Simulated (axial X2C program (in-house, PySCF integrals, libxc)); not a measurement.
## RgCl⁻: a run with one poor setting

Computed with an in-house all-electron X2C program for linear molecules (integrals from PySCF). Two-component (2c) means X2C with spin–orbit coupling and atomic mean-field two-electron Coulomb and Gaunt terms. Basis: Rg dyall-av2z [13s15p12d8f], Cl dyall-av2z [7s7p2d] (cores contracted in-house); Gaussian nuclei, density fitting, unrestricted open shells. Masses: Rg 282 u (mass number), Cl 34.969 u.

One setting of this run was spoiled on purpose, so its numbers are not properties of RgCl⁻. Level: MP2, with spin–orbit coupling; state Ω = 1/2 (⟨Sz⟩ = 0.29, ⟨Lz⟩ = 0.21 at HF).

| R (Å) | E − E(lowest point) (eV) |
| --- | --- |
| 2.224 | 0.3444 |
| 2.326 | 0.1147 |
| 2.403 | 0.0325 |
| 2.479 | 0.0000 |
| 2.556 | 0.0003 |
| 2.646 | 0.0274 |
| 2.735 | 0.0720 |
| 2.850 | 0.1437 |
| 2.990 | 0.2408 |
| 3.195 | 0.3818 |

Fit: Re 2.515 Å, ωe 199.0 cm⁻¹, residual 0.31 microhartree, De 1.06 eV.

19 electrons were correlated into 119 virtual spinors.

**Question.** Which setting was spoiled?
A. virtual space cut too low
B. too few iterations allowed
C. an excited determinant was followed
D. integration grid too coarse
E. density fitting set too sparse

**Answer.** A. Virtual space cut too low: only virtuals below 3 hartree against the usual 25.

Of two timed runs behind this (inputs of 2 atoms), the shorter took 25 s of wall time and the longer 97 s, on one thread of Arm Neoverse N1. The hosts were shared with other jobs, which can slow a run.
